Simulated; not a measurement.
An input meant for BiMe2Cl (C2H6BiCl) (charge 0, singlet).

```yaml
crystal:
  periodic: [false, false, false]
  atoms:
    - {symbol: Bi, position_ang: [-0.643507, -1.117078, 2.353251]}
    - {symbol: C, position_ang: [2.999630, -1.036442, 0.019147]}
    - {symbol: H, position_ang: [3.916836, 0.816411, 0.249965]}
    - {symbol: H, position_ang: [2.471206, -1.339275, -1.965052]}
    - {symbol: H, position_ang: [4.273445, -2.547396, 0.656690]}
    - {symbol: C, position_ang: [-2.395467, 2.074698, 0.015589]}
    - {symbol: H, position_ang: [-4.404277, 2.263559, 0.506592]}
    - {symbol: H, position_ang: [-2.196841, 1.575453, -1.989418]}
    - {symbol: H, position_ang: [-1.391694, 3.851404, 0.422103]}
    - {symbol: Cl, position_ang: [-2.629330, -4.541335, -0.268887]}
basis:
  gaussian: {orbitals: def2-mTZVPP, nuclear_model: gaussian}
hamiltonian: {xc: {name: wB97X}}
output: {forces: true}
```

```sh
$ dft run in.yaml --threads 4 --pin off --events-out ev --progress --plain --max-ram 3916MiB
```

Output, abridged:

```
Functional definition: wB97X
  name "wB97X"
  cite "Chai & Head-Gordon, J. Chem. Phys. 128, 084106 (2008) doi:10.1063/1.2834918"
  cite "Becke, J. Chem. Phys. 107, 8554 (1997) doi:10.1063/1.475007"
  parameter omega = 0.3/bohr
  parameter cx = 0.157706
  parameter cx1 = 0.726479
  parameter cx2 = 1.04760
  parameter cx3 = -5.70635
  parameter cx4 = 13.2794
  parameter css1 = -4.33879
  parameter css2 = 18.2308
  parameter css3 = -31.7430
  parameter css4 = 17.2901
  parameter cos1 = 2.37031
  parameter cos2 = -11.3995
  parameter cos3 = 6.58405
  parameter cos4 = -3.78132
  # The coefficients of nought are those of the uniform gas.
  exchange = spin_sum(e_x_unif_sr(omega)*poly(b97_u_x, 1 - cx, cx1, cx2, cx3, cx4)) + cx*exact_x_sr(omega)
      + exact_x_lr(omega)
  correlation = spin_sum(e_c_pw_same_spin*poly(b97_u_same, 1, css1, css2, css3, css4))
      + integral(e_c_pw_opposite_spin*poly(b97_u_opposite, 1, cos1, cos2, cos3, cos4))
1286 factors; integrals over basis functions are off by at most 7.4e-4 eV
311 factors; integrals over basis functions are off by at most 5.1e-5 eV
mean field evaluation 1: about -20485.4394 eV, gradient 3.7e1 eV
mean field evaluation 2: about -20296.4854 eV, gradient 1.2e2 eV
mean field evaluation 4: about -20486.7254 eV, gradient 5.2e1 eV
mean field evaluation 8: about -20493.9908 eV, gradient 3.2e1 eV
mean field evaluation 16: about -20501.0043 eV, gradient 4.6e-3 eV
mean field evaluation 32: about -20500.9001 eV, gradient 1.5e0 eV
mean field -20501.00427183 eV, -753.3980109099 hartree, gradient 2.9e-6 eV, S^2 0.000000; 6 other end points of the search recorded, 0 dependent functions left out
the calculation of the forces begins
reference -20501.00422634 eV, -753.3980092382 hartree; 29, 29 occupied and 102, 102 virtual orbitals, 1286 factors
Total energy: -20501.00422634 eV, -753.3980092382 hartree
Atom 0 at    -0.643507    -1.117078     2.353251 Å, force     0.032950     0.059267    -1.633628 eV/Å
Atom 1 at     2.999630    -1.036442     0.019147 Å, force     1.841286     0.021044    -1.293658 eV/Å
Atom 2 at     3.916836     0.816411     0.249965 Å, force    -1.492074    -3.071756    -0.400502 eV/Å
Atom 3 at     2.471206    -1.339275    -1.965052 Å, force     0.912213     0.505950     3.323122 eV/Å
Atom 4 at     4.273445    -2.547396     0.656690 Å, force    -2.109678     2.529847    -1.081200 eV/Å
Atom 5 at    -2.395467     2.074698     0.015589 Å, force    -0.918635     1.617431    -1.278605 eV/Å
Atom 6 at    -4.404277     2.263559     0.506592 Å, force     3.352919    -0.297313    -0.837148 eV/Å
Atom 7 at    -2.196841     1.575453    -1.989418 Å, force    -0.347617     0.857810     3.357347 eV/Å
Atom 8 at    -1.391694     3.851404     0.422103 Å, force    -1.675488    -2.918128    -0.691424 eV/Å
Atom 9 at    -2.629330    -4.541335    -0.268887 Å, force     0.404123     0.695850     0.535696 eV/Å
Dipole moment:     1.140644     1.965459     1.197463 e Å
```

In this input the coordinates are in bohr but typed as ångström. Self-consistency was reached. The result belongs to that input, not to the species as meant.

In the def2 sets Bi takes a core potential; there is no spin–orbit coupling.

Run time: the run behind this (10 atoms in its input) took 11 s (wall time) on 4 threads of Arm Neoverse V1. The host was shared with other jobs. The program was a development build.
